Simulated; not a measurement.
Reactions of `[CH3][GeH]([SiH3])[Cl]`.

Program: an electronic-structure code. Geometries: PBE0-D4/def2-TZVP. ΔE: electronic, gas phase. CCSD(T)/CBS adds triple-zeta CCSD(T) − MP2 to the extrapolated MP2 energy (def2 sets, frozen cores). This one scheme is used for every species. Functionals use def2-TZVPP. B3LYP here is the variant with VWN-RPA as its local correlation; programs differ in this. Elements past krypton have def2 core potentials. For As, Br, Ge, In, Se, Sn outer-core shells are correlated without core-valence functions, which leaves a few kJ/mol of doubt a bond. Scalar relativity is left out up to krypton. Each species was taken in one conformer, which may not be the lowest.

```json
{"reaction": "`[CH3][GeH]([SiH3])[Cl]` + H₂O → `[CH3][GeH]([OH])[Cl]` + SiH₄", "B3LYP-D4 (eV)": "-0.25"}
{"reaction": "`[CH3][GeH]([SiH3])[Cl]` + arsine → `[SiH3][AsH2]` + `[CH3][GeH2][Cl]`", "B3LYP-D4 (eV)": "-0.09"}
{"reaction": "`[CH3][GeH]([SiH3])[Cl]` + `[OH][In]([SH])[Br]` → `[SiH3][O][In]([SH])[Br]` + `[CH3][GeH2][Cl]`", "B3LYP-D4 (eV)": "-0.83"}
{"reaction": "`[CH3][GeH]([SiH3])[Cl]` + `CC(O)F` → `COC(C)F` + `[SiH3][GeH2][Cl]`", "B3LYP-D4 (eV)": "0.77"}
{"reaction": "`[CH3][GeH]([SiH3])[Cl]` + `ClCCl` → `[SiH3]C(Cl)Cl` + `[CH3][GeH2][Cl]`", "B3LYP-D4 (eV)": "0.31"}
{"reaction": "`[CH3][GeH]([SiH3])[Cl]` + `OB(O)Cl` → `OB(Cl)O[SiH3]` + `[CH3][GeH2][Cl]`", "B3LYP-D4 (eV)": "-0.73"}
{"reaction": "`[CH3][GeH]([SiH3])[Cl]` + `CO[SiH2][Se]C` → `C[O][GeH]([CH3])[SiH3]` + `C[Se][SiH2]Cl`", "B3LYP-D4 (eV)": "0.56"}
{"reaction": "`[CH3][GeH]([SiH3])[Cl]` + `[NH2][Sn][OH]` → `C[O][Sn][NH2]` + `[SiH3][GeH2][Cl]`", "B3LYP-D4 (eV)": "0.88"}
{"reaction": "`[CH3][GeH]([SiH3])[Cl]` + `[CH3][Al]([OH])[SiH3]` → `[CH3][Al]([SiH3])[O][SiH3]` + `[CH3][GeH2][Cl]`", "B3LYP-D4 (eV)": "-0.94"}
{"reaction": "`[CH3][GeH]([SiH3])[Cl]` + `PB1C[SiH2]1` → `[CH3][GeH]([SiH3])[PH2]` + `ClB1C[SiH2]1`", "B3LYP-D4 (eV)": "0.00"}
```

Problem. Give the CCSD(T)/CBS values in the same order. (Estimate.)

Solution. The program gave: -0.22, -0.13, -0.88, 0.85, 0.28, -0.74, 0.52, 0.99, -0.94, -0.02 eV.

Largest T1 diagnostic: 0.017, for `C[O][Sn][NH2]`.

Wall-clock times of runs on species here (3 to 15 atoms): PBE0-D4/def2-TZVPP single point (26 runs), 0.2 to 13 s each on 2 to 4 threads, plus one NVIDIA H100 GPU for one of the runs; PBE0-D4/def2-TZVP vibrational analysis (22 runs), 0.8 s to 4.9 min each on 2 to 4 threads, plus one NVIDIA H100 GPU for one of the runs. They ran on various AMD EPYC, Arm Neoverse and Intel Xeon processors (where recorded). Some hosts and some GPUs were shared, so the times are rough. The program was a development build.
